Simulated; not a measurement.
Kinetic energies: the exact non-interacting value of the Kohn-Sham orbitals and orbital-free approximations, in hartree. Species: Rb+ [Kr]; Lr+ [Rn] 5f14 7s2; Cr [Ar] 3d5 4s1; Ge4+ [Ar] 3d10. All-electron calculation, non-relativistic Kohn-Sham, r2SCAN, spin-polarised, spherical densities, point nucleus; meta-GGA in the generalised Kohn-Sham scheme. Program: a radial shooting solver on a logarithmic mesh with Libxc functionals. Every spin shell is full or empty, so the densities are truly spherical. Functionals are evaluated on that one density, not self-consistently.

exact: Rb+ 2938.40; Lr+ 33557.3; Cr 1043.58; Ge4+ 2071.92
Thomas-Fermi: Rb+ 2768.0; Lr+ 32135; Cr 973.86; Ge4+ 1944.2
TF + vW: Rb+ 4118.2; Lr+ 43046; Cr 1531.7; Ge4+ 2947.3
TF + vW/9: Rb+ 2918.0; Lr+ 33347; Cr 1035.8; Ge4+ 2055.7
TF + vW/5: Rb+ 3038.1; Lr+ 34317; Cr 1085.4; Ge4+ 2144.8
revAPBEK: Rb+ 2948.8; Lr+ 33618; Cr 1047.7; Ge4+ 2077.9
Thakkar: Rb+ 2924.8; Lr+ 33278; Cr 1039.9; Ge4+ 2061.5
Pearson: Rb+ 2908.3; Lr+ 33305; Cr 1029.6; Ge4+ 2047.1
DePristo-Kress: Rb+ 2937.0; Lr+ 33494; Cr 1043.0; Ge4+ 2069.3
Ernzerhof: Rb+ 2927.9; Lr+ 33409; Cr 1040.7; Ge4+ 2063.7

Time and hardware: 4 timed runs behind this took 0.34 to 0.66 s of wall time each, on one thread (processor not recorded).
